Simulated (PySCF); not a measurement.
Identify the unknown among the candidates.

All candidates are C5H12O2Si.

* 13C NMR: chemical shifts (computed TMS as zero) by class: 66.3 (2 C), 34.7 (1 C), 9.0 (1 C), 6.3 (1 C) ppm [GIAO PBE0/pcSseg-1]
* Valence photoelectron: vertical ionisation energy: 9.47 eV [ΔSCF B3LYP/def2-SVPD]
* UV, first state: lowest singlet excitation: 7.02 eV (177 nm, f = 0.023) [TDDFT B3LYP/def2-SVPD]
* Polarisability: 90.0 au [B3LYP/def2-SVPD]
* Dipole: 1.14 D [B3LYP/def2-SVPD]
* NMR, other nuclei: isotropic shieldings of nuclei other than C and H, by class: 284 (2 O), 362 (1 Si) ppm [GIAO PBE0/pcSseg-1]
* Triplet: lowest triplet excitation (Tamm–Dancoff): 6.88 eV [TDA B3LYP/def2-SVPD]
* Rotational structure: rotational constants A, B, C: 2.789, 1.284, 1.164 GHz [PBE0-D3(BJ)/def2-SVP]
* 1H NMR: chemical shifts (computed TMS as zero) by class: 4.97 (1 H), 4.11 (2 H), 4.04 (2 H), 2.22 (1 H), 1.05 (3 H), 1.05 (1 H), 0.41 (2 H) ppm [GIAO PBE0/pcSseg-1]

Electronic properties: PySCF, gas phase, density fitting. Levels stand in brackets. Geometry: PBE0-D3(BJ)/def2-SVP, one conformer, isolated molecule. Each NMR value is the plain mean over a class of atoms that symmetry, rotation or inversion makes alike.

Question: Which candidate is it?
A. `C=CO[SiH2]OC(C)C`
B. `CC[SiH]1OCCCO1`
C. `[SiH3]C[C@@H]1CCOCO1`

Answer: B. It is `CC[SiH]1OCCCO1`. Numbering: `[CH3:1][CH2:2][SiH:3]1[O:4][CH2:5][CH2:6][CH2:7][O:8]1`. Its formula, C5H12O2Si, gives 1 degree of unsaturation: 1 ring and 0 π bonds in the structure found. 5 carbons fall into 4 classes; from least to most shielded: ring sp3 carbon bound to oxygen [C5/C7] (66.3 ppm, 2 C), ring CH2 carbon [C6] (34.7 ppm), chain sp3 carbon bound to silicon [C2] (9.0 ppm), methyl carbon [C1] (6.3 ppm). Hydrogen classes from least to most shielded: 1 H on an oxygen-bound silicon, Si3 (4.97 ppm), 2 H on 2 like atoms (sp3 carbon bound to oxygen), C5/C7 (4.11 ppm), 2 H on 2 like atoms (sp3 carbon bound to oxygen), C5/C7 (4.04 ppm), 1 H on a ring CH2 carbon, C6 (2.22 ppm), 3 H on a methyl carbon, C1 (1.05 ppm), 1 H on a ring CH2 carbon, C6 (1.05 ppm), 2 H on an sp3 carbon bound to silicon, C2 (0.41 ppm). The other shieldings belong to: 284 ppm, silyl ether oxygen [O4/O8]; 362 ppm, oxygen-bound silicon [Si3]. The first electron is taken from the HOMO, whose largest Löwdin shares are 0.20 on each of 2 atoms of one kind (silyl ether oxygen), 0.13 on the oxygen-bound silicon and 0.12 on the Si–H hydrogen. By its constants the optimised geometry is an asymmetric top.

The others, at the same levels:
- `C=CO[SiH2]OC(C)C` fails: its computed 13C shifts are 156.2 (1 C), 95.4 (1 C), 67.1 (1 C), 26.0 (2 C) ppm, 1H shifts are 6.44 (1 H), 5.00 (2 H), 4.22 (1 H), 4.21 (1 H), 4.00 (1 H), 1.22 (6 H) ppm and rotational constant A is 3.975 GHz (against 2.789 GHz).
- `[SiH3]C[C@@H]1CCOCO1` fails: its computed static isotropic polarisability is 95.7 au (against 90.0 au), rotational constant A is 3.973 GHz (against 2.789 GHz) and smallest rotational constant is 0.826 GHz (against 1.164 GHz).

Each candidate is one conformer, not necessarily the lowest. The conformers computed, where there is a choice (atom-mapped SMILES and torsion angles):
- `[CH2:1]=[CH:2][O:3][SiH2:4][O:5][CH:6]([CH3:7])[CH3:8]`: C1–C2–O3–Si4 -8°, C2–O3–Si4–O5 -175°, O3–Si4–O5–C6 61°, Si4–O5–C6–C7 98°

The conformers of `CC[SiH]1OCCCO1` and `[SiH3]C[C@@H]1CCOCO1` aren't listed.

Wall time of the runs with 20 atoms in the input: PBE0/pcSseg-1 NMR shielding (2 runs), 45 to 65 s each; PBE0-D3(BJ)/def2-SVP geometry optimisation (3 runs), 2.8 to 4.9 min each; TDDFT B3LYP/def2-SVPD (2 runs), 2.3 to 7.5 min each. They ran on one thread of AMD EPYC 7R43 or Arm Neoverse N1 (where recorded). Each time covers all that its run computed. Some hosts were shared, so the times are rough.
